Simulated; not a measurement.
Am+, configuration [Rn] 5f7 7s1. All-electron calculation, scalar-relativistic Kohn-Sham, BLYP, spin-polarised, spherical densities, finite nucleus; open shells are filled with parallel spins first (spin-orbit coupling, left out, can overturn this in heavy ions); Fermi nuclear charge, rms radius 5.9048 fm. Program: a radial shooting solver on a logarithmic mesh with Libxc functionals.

Normalised radial functions P(r) = r R(r), r in bohr:

```
   r/bohr * 6s up, o 6p up, + 5f down (the largest magnitude, 0.956, reaches the edge; | marks zero, & curves that meet)
0.0005291                             &*
0.0008551                             & *
 0.001371                             &  *
 0.002216                             &  *
  0.00358                             +o  *
 0.005786                             +o  *
 0.009276                             + o*
  0.01499                             &  o
  0.02423                         *   +    o
  0.03884                       *     +   o
  0.06277                            o|*+
   0.1014                       o     |    +  *
   0.1639                           * o          +
   0.2628                   *         |        o  +
   0.4247                       o   + |           *
   0.6864        +          o         |    *
      1.1  * +                        |                o
    1.778         *   +               |                       o
    2.874                      +  *   |        o
    4.645                           + *o
    7.446                             &
    12.03                             &
```

6s up: eigenvalue -57.957 eV, 5 radial nodes at r = 0.0145, 0.0601, 0.155, 0.339, 0.732 bohr, <r> = 1.38 bohr, 90 % of the charge inside 1.97 bohr. 6p up: eigenvalue -29.848 eV, 4 radial nodes at r = 0.0570, 0.162, 0.371, 0.835 bohr, <r> = 1.73 bohr, 90 % of the charge inside 2.51 bohr. 5f down (empty): eigenvalue -6.161 eV, 1 radial node at r = 0.409 bohr, <r> = 1.42 bohr, 90 % of the charge inside 2.41 bohr.

Run time: the calculation behind this took 0.26 s (wall time) on one thread (processor not recorded).
